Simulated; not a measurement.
Removal energies from the thorium ion Th9+, [Hg] 6p1, by Delta-SCF beside the eigenvalue of the level emptied. Method: scalar-relativistic Kohn-Sham, PBEsol, spin-polarised, spherical densities, finite nucleus; Fermi nuclear charge, rms radius of each element as measured or else 0.836 A^(1/3) + 0.57 fm; computed with a radial shooting solver on a logarithmic mesh with Libxc functionals. Open shells are filled with parallel spins first.

removed from                  final configuration  Delta-SCF (eV)  -eigenvalue (eV)
6p                                           [Hg]          126.14            119.74
6s                         [Xe] 4f14 5d10 6s1 6p1          153.32            146.04
5d                          [Xe] 4f14 5d9 6s2 6p1          210.54            199.47
5p            [Kr] 4d10 4f14 5s2 5p5 5d10 6s2 6p1          312.59            300.36

Cost: 5 timed runs behind this took 0.23 to 0.24 s of wall time each (median 0.23 s), on one thread (processor not recorded).
